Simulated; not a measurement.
Kinetic energies: the exact non-interacting value of the Kohn-Sham orbitals and orbital-free approximations, as 100 (|E| - |E exact|)/|E exact|, negative where the magnitude is too small. Species: No [Rn] 5f14 7s2; Pd [Kr] 4d10; He+ 1s1; C5+ 1s1. Method: non-relativistic Kohn-Sham, PBE, spin-polarised, spherical densities, point nucleus; computed with a radial shooting solver on a logarithmic mesh with Libxc functionals. Every spin shell is full or empty, so the densities are truly spherical. Functionals are evaluated on that one density, not self-consistently.

| functional | No | Pd | He+ | C5+ |
|---|---|---|---|---|
| exact (hartree) | 32788.6 | 4937.64 | 1.98786 | 17.9613 |
| Thomas-Fermi | -4.26 | -5.43 | -8.61 | -8.35 |
| von Weizsacker | -67.39 | -57.29 | 0.00 | 0.00 |
| TF + vW | +28.35 | +37.28 | +91.39 | +91.65 |
| TF + vW/9 | -0.63 | -0.68 | +2.50 | +2.77 |
| LC94 | +0.04 | +0.07 | +2.03 | +2.26 |
| Thakkar | -0.84 | -0.54 | +2.24 | +2.46 |
| Pearson | -0.76 | -0.94 | -2.55 | -2.32 |
| LKT | +14.53 | +19.81 | +62.22 | +62.61 |
| PG1 | +11.30 | +15.58 | +54.85 | +55.29 |
| DePristo-Kress | -0.19 | -0.08 | +2.54 | +2.92 |
| Ernzerhof | -0.45 | -0.39 | +6.30 | +6.68 |

Timing: 4 timed runs behind this took 0.04 to 0.25 s of wall time each, on one thread (processor not recorded).
